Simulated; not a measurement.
Q: Coulomb parameter of the 3d shell of the zinc ion Zn+ in the model configuration [Ar] 3d8.5 4s1 4p1.5, as a second difference U = [E(n + 0.5) + E(n - 0.5) - 2 E(n)] / (0.5)^2 with all orbitals relaxed. "Bare": the charge of the atom changes with n. "Screened": the 4p shell takes up the change at fixed total charge, which measures U(3d,3d) + U(4p,4p) - 2 U(3d,4p). Method: scalar-relativistic Kohn-Sham, r2SCAN, spin-unpolarised, spherical densities, finite nucleus; meta-GGA in the generalised Kohn-Sham scheme; Fermi nuclear charge, rms radius 3.9283 fm; computed with a radial shooting solver on a logarithmic mesh with Libxc functionals. Estimate both.

A: U(bare) = 18.406 eV, U(screened by 4p) = 7.107 eV, against the Slater integral F0(3d,3d) = 31.070 eV with frozen orbitals.

Run times: 5 timed runs behind this needed 0.08 to 0.09 s of wall time each (median 0.09 s), on one thread of Arm Neoverse V2. The hosts were shared, so the times are rough.
